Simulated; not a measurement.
Ce XXVII, 32 electrons, occupied as [Ar] 3d10 4s2 4f2 (not the ground configuration). All-electron calculation, Dirac Kohn-Sham, PBEsol, spin-unpolarised, spherical densities, finite nucleus; open shells are shared between the two j in proportion to 2j + 1; Fermi nuclear charge, rms radius 4.8771 fm. Program: a radial shooting solver on a logarithmic mesh with Libxc functionals.

Normalised radial functions P(r) = r R(r) (large component), r in bohr:

```
   r/bohr * 4f5/2 (the largest magnitude, 1.4, reaches the edge; | marks zero)
 0.000973 *
 0.001247 *
 0.001585 *
 0.002031 *
 0.002582 *
 0.003309 *
 0.004207 *
  0.00539 *
 0.006853 *
 0.008781 *
  0.01116 *
  0.01431 *
  0.01819 *
   0.0233 *
  0.02963 *
  0.03796 *
  0.04826 *
  0.06185 |*
  0.07862 | *
   0.1007 |   *
   0.1281 |      *
   0.1641 |            *
   0.2086 |                    *
   0.2674 |                                *
   0.3399 |                                            *
   0.4356 |                                                     *
   0.5537 |                                                      *
   0.7096 |                                            *
    0.902 |                          *
    1.156 |          *
    1.469 |  *
    1.883 *
```

4f5/2: eigenvalue -666.06 eV, 0 radial nodes, <r> = 0.573 bohr, 90 % of the charge inside 0.849 bohr.

The calculation behind this took 0.1 s on one thread (processor not recorded).
